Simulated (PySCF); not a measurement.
Electric field gradients of SMILES [O+]#[C-]->[Rh+]1234(<-[C-]#[O+])<-[cH]5[cH]->1[cH]->2[c-]->3(F)[cH]->45, C$_{7}$H$_{4}$FO$_{2}$Rh

Geometry:
| atom | x (Å) | y (Å) | z (Å) |
| --- | --- | --- | --- |
| Rh1 | -0.010 | -0.029 | -0.837 |
| C2 | 1.138 | -0.133 | 1.103 |
| F3 | 2.445 | -0.290 | 1.216 |
| C4 | 0.482 | 1.140 | 1.096 |
| C5 | -0.899 | 0.863 | 1.045 |
| C6 | -1.079 | -0.570 | 1.057 |
| C7 | 0.190 | -1.193 | 1.152 |
| H8 | 0.971 | 2.112 | 1.113 |
| H9 | -1.697 | 1.602 | 1.014 |
| H10 | -2.038 | -1.085 | 1.057 |
| H11 | 0.413 | -2.255 | 1.226 |
| C12 | 1.317 | -0.056 | -2.130 |
| O13 | 2.138 | -0.070 | -2.929 |
| C14 | -1.299 | -0.048 | -2.163 |
| O15 | -2.105 | -0.062 | -2.977 |

Method: field gradients with picture change at PBE0/pcSseg-1 (x2c-TZVPall-2c with s functions decontracted on Rh), spin–orbit X2C-1e with SNSO screening, isolated molecule, Gaussian nuclear model, structure from PBE0-D3(BJ)/def2-SVP; PySCF 2.14 with density-fitted X2C routines.

Quadrupole moments (barn): 17O -0.02558.

(1) Give Vzz, the asymmetry η and eQq/h.

(2) What do the heavy atoms' gradients become without picture change?

## Answers

(1) 
| nucleus | atoms | Vzz (au) | η | eQq/h (MHz) |
| --- | --- | --- | --- | --- |
| 17O | O13/O15 | 0.271 | 0.16 | -1.63 |

(2) 
```json
{"atoms": "Rh1", "with picture change": "-1.886", "without": "-1.676"}
```

Vzz in au. Without picture change the untransformed operator acts on decoupled orbitals, whose amplitude near the nucleus is too large, though p and d parts of opposite sign can make the total fall.

Cost: the PySCF run behind this (15 atoms in its input) took 5 min of wall time on one thread of AMD EPYC 9R14, with a peak memory of 2 GiB. The host was shared with other jobs.
